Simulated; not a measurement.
B(NHMe2)H3 (C2H10BN). Total charge 0; triplet. Geometry PBE0-D4/def2-SVP, that of the neutral singlet.

| atom | x (Å) | y (Å) | z (Å) |
| --- | --- | --- | --- |
| B1 | -0.7762 | 0.9401 | -0.9010 |
| N2 | 0.0020 | 0.1984 | 0.3251 |
| C3 | 1.4279 | 0.0149 | 0.0350 |
| C4 | -0.6499 | -1.0600 | 0.7029 |
| H5 | -0.0799 | 0.8453 | 1.1114 |
| H6 | 1.8734 | 0.9909 | -0.1917 |
| H7 | 1.5200 | -0.6197 | -0.8565 |
| H8 | 1.9532 | -0.4560 | 0.8810 |
| H9 | -0.1412 | -1.5362 | 1.5560 |
| H10 | -1.6982 | -0.8568 | 0.9521 |
| H11 | -0.6275 | -1.7341 | -0.1637 |
| H12 | -0.1820 | 1.9977 | -1.0800 |
| H13 | -1.9285 | 1.1009 | -0.5136 |
| H14 | -0.6932 | 0.1747 | -1.8571 |

At PBE-D4/def2-TZVP the gap within one spin of the charge 0 triplet nearly closes, so an electron or hole may be smeared out by delocalisation error. At PBE0-D4/def2-TZVP a singlet of charge 0 lies 7.25 eV below the triplet at the same geometry.

Q: Estimate the α-spin orbital energies around the gap (eV) with PBE-D4/def2-TZVP, r2SCAN-D4/def2-TZVP, PBE0-D4/def2-TZVP.

A: 
```
orbital  PBE-D4/def2-TZVP  r2SCAN-D4/def2-TZVP  PBE0-D4/def2-TZVP
 HOMO−5             -9.87               -10.41             -11.54
 HOMO−4             -9.85               -10.17             -11.31
 HOMO−3             -9.57                -9.95             -11.08
 HOMO−2             -8.91                -9.24             -10.35
 HOMO−1             -8.83                -9.13             -10.15
   HOMO             -0.87                -0.82              -1.30
   LUMO              0.45                 0.81               1.16
 LUMO+1              0.69                 1.13               1.39
 LUMO+2              0.98                 1.39               1.65
 LUMO+3              1.04                 1.50               1.82
 LUMO+4              1.37                 1.79               2.23
 LUMO+5              1.50                 1.93               2.37
 β HOMO             -8.35                -8.65              -9.64
 β LUMO             -8.29                -8.14              -7.36
```

Wall time of the runs with 14 atoms in the input: PBE-D4/def2-TZVP single point, 3.5 s; PBE0-D4/def2-TZVP single point, 9 s; r2SCAN-D4/def2-TZVP single point, 13 s. They ran on 4 threads of Arm Neoverse V1. Launch command: `dft run in.yaml --threads 4 --pin off --events-out ev --progress --plain --max-ram 3916MiB`. This isn't a like-for-like benchmark. The hosts were shared with other jobs. The program was a development build.
